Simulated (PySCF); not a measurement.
CH₆AlNO, SMILES [CH3][Al]([NH2])[OH]. Heavy atoms are numbered as in [Al:1]([CH3:2])([OH:6])[NH2:8]. Hydrogens are named by the atom that carries them.

Geometry: B3LYP-D3(BJ)/def2-SVP. Other conformers were not sampled.

All values below come from M06-2X/def2-TZVP (PySCF).

ESP charges are fitted to the potential on shells at 1.4 to 2.0 van der Waals radii. Atomic charges (e), one atom of each kind:

```json
[
 {"atom": "Al1", "ESP fit": "1.32", "meta-Löwdin": "1.04", "IAO": "1.23", "Mulliken": "0.70"},
 {"atom": "C2 (CH3)", "ESP fit": "-0.79", "meta-Löwdin": "-0.66", "IAO": "-0.82", "Mulliken": "-0.67"},
 {"atom": "H on C2", "ESP fit": "0.16", "meta-Löwdin": "0.13", "IAO": "0.16", "Mulliken": "0.16"},
 {"atom": "O6 (OH)", "ESP fit": "-0.93", "meta-Löwdin": "[?]", "IAO": "-0.85", "Mulliken": "-0.59"},
 {"atom": "H on O6", "ESP fit": "0.45", "meta-Löwdin": "[?]", "IAO": "0.36", "Mulliken": "0.32"},
 {"atom": "N8 (NH2)", "ESP fit": "-1.46", "meta-Löwdin": "[?]", "IAO": "-0.91", "Mulliken": "-0.71"},
 {"atom": "H on N8", "ESP fit": "0.47", "meta-Löwdin": "0.23", "IAO": "0.26", "Mulliken": "0.25"}
]
```

Task: What belongs in the gaps? (An estimate is asked for; the answer gives what the named calculation found.)

Result: 
- O6 (OH), meta-Löwdin: -0.80
- H on O6, meta-Löwdin: 0.34
- N8 (NH2), meta-Löwdin: -0.77
